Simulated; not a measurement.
The same path of CH7NSSi (11 atoms, charge 0, multiplicity 1) was run twice with different band settings. Lost on the way: Si2–S4, Si2–H8. Made: S4–H8.

Level of theory: RKS PBE-D4/def2-SVP.

Relaxed end points:

```xyz
11
Properties=species:S:1:pos:R:3
C -1.017 1.088 -0.221
Si 0.035 -0.431 0.133
N 1.566 0.129 0.735
S 0.530 -1.580 -1.644
H -1.988 0.790 -0.664
H -1.229 1.655 0.710
H -0.501 1.762 -0.934
H -0.758 -1.376 1.012
H 1.594 0.940 1.358
H 2.297 -0.545 0.974
H -0.463 -2.490 -1.441
```

```xyz
11
Properties=species:S:1:pos:R:3
C -0.925 0.925 0.148
Si 0.048 -0.400 1.185
N 1.604 0.382 1.148
S 0.107 -2.043 -1.401
H -1.849 0.502 -0.298
H -1.251 1.732 0.843
H -0.330 1.403 -0.661
H -0.547 -1.172 -2.221
H 1.865 1.211 0.602
H 2.407 -0.004 1.651
H -1.064 -2.592 -0.976
```

Common settings: movable images 7; climbing image yes; optimiser quadratic models (default); start path through a guess of the saddle point; force threshold 0.05 eV/Å; iteration limit 60; end points relaxed.

| run | spring |
| --- | --- |
| 1 | 5.0 eV/Å² |
| 2 | 0.5 eV/Å² |

(1) What does each run give, and how far can it be trusted?

Results:

(1) Run 1: converged after 34 iterations, highest image 2.230 eV above the first end. Beside the main top the profile has a ripple of under 15 meV (maxima at images 3, 6), which may be a very shallow well or noise. A structure lower than the first end lies on the path between it and the top, so the climb from that side starts below the end, which may itself be a saddle point or a shallow side well. A structure lower than the last end lies on the path between it and the top, so the climb from that side starts below the end, which may itself be a saddle point or a shallow side well. Neighbouring images differ by up to 1.9 eV, so the band resolves the path poorly. A vibrational analysis at the climbing image gives one clearly imaginary mode, 646i cm⁻¹: a first-order saddle point.
Run 2: converged after 28 iterations, highest image 2.230 eV above the first end. The profile has 2 maxima (images 3, 6) with wells between them (image 5): this band takes more than one step, which may be the mechanism or a detour left from its start path. A structure lower than the first end lies on the path between it and the top, so the climb from that side starts below the end, which may itself be a saddle point or a shallow side well. Neighbouring images differ by up to 1.9 eV, so the band resolves the path poorly. Another band between the same ends (7 images) ends at a top of the same energy, where a vibrational analysis finds 1 clearly imaginary mode.
The orbitals stay closed-shell, which can raise the energy where a bond breaks towards radicals; this wasn't checked here.

Wall-clock times: PBE-D4/def2-SVP relaxation (2 runs, 11 atoms), 17 to 48 s each; PBE-D4/def2-SVP vibrational analysis, 57 s; PBE-D4/def2-SVP path search (2 runs, 11 atoms), 4.6 to 5.3 min each. They ran on 2 threads of Arm Neoverse V2. Launch command: `dft run input.yaml --threads 2 --pin off --max-ram 3072MiB --backend cpu --events-out ev --progress --plain --runs-dir out`. This isn't a like-for-like benchmark. The hosts were shared, so the times are rough. The program was a development build.
